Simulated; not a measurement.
Xe III, configuration [Kr] 4d10 5s2 5p4.

Method: scalar-relativistic Kohn-Sham, BP86, spin-polarised, spherical densities, point nucleus; open shells are filled with parallel spins first (spin-orbit coupling, left out, can overturn this in heavy ions); computed with a radial shooting solver on a logarithmic mesh with Libxc functionals.

Energy parts (hartree):
| part | energy |
|---|---|
| total | -7447.31736 |
| kinetic | 7831.96995 |
| electron-nucleus | -17984.09582 |
| Hartree | 2891.99459 |
| exchange-correlation | -187.18608 |

Orbitals (lengths in bohr, moments of r in powers of bohr; <r^-3> diverges for s and p1/2; r(max) is where P^2 peaks; r(90%) holds 90 % of the orbital's charge):
| orbital | occ. | eigenvalue (hartree) | <r^-3> | r(90%) | r(max) |
|---|---|---|---|---|---|
| 1s up | 1 | -1264.220 | - | 0.0480 | 0.01715 |
| 1s down | 1 | -1264.217 | - | 0.0480 | 0.01715 |
| 2s up | 1 | -197.4175 | - | 0.177 | 0.09695 |
| 2s down | 1 | -197.4159 | - | 0.177 | 0.09695 |
| 2p up | 3 | -177.2225 | 6172 | 0.163 | 0.07779 |
| 2p down | 3 | -177.2198 | 6172 | 0.163 | 0.07779 |
| 3s up | 1 | -41.01144 | - | 0.450 | 0.2789 |
| 3s down | 1 | -41.00868 | - | 0.450 | 0.2789 |
| 3p up | 3 | -34.48962 | 1191 | 0.456 | 0.2728 |
| 3p down | 3 | -34.48648 | 1191 | 0.456 | 0.2728 |
| 3d up | 5 | -24.81784 | 164.0 | 0.441 | 0.2259 |
| 3d down | 5 | -24.81484 | 164.0 | 0.441 | 0.2259 |
| 4s up | 1 | -8.04514 | - | 1.03 | 0.6607 |
| 4s down | 1 | -8.03870 | - | 1.03 | 0.6609 |
| 4p up | 3 | -5.97938 | 238.4 | 1.12 | 0.6930 |
| 4p down | 3 | -5.97270 | 238.4 | 1.12 | 0.6932 |
| 4d up | 5 | -2.96929 | 25.33 | 1.33 | 0.7478 |
| 4d down | 5 | -2.95936 | 25.43 | 1.32 | 0.7478 |
| 5s up | 1 | -1.47360 | - | 2.57 | 1.601 |
| 5s down | 1 | -1.41867 | - | 2.57 | 1.591 |
| 5p up | 3 | -1.00777 | 29.95 | 3.02 | 1.834 |
| 5p down | 1 | -0.95089 | 29.95 | 3.06 | 1.829 |

The highest occupied level is 5p down at -25.875 eV. The density falls to 0.001 e/bohr^3 at r = 3.85 bohr. Summed over all electrons, <r^2> = 42.72 bohr^2, which gives a Langevin (diamagnetic) susceptibility term of -33.8 x 10^-6 cm^3/mol.

The run behind this took 0.24 s of wall time on one thread (processor not recorded).
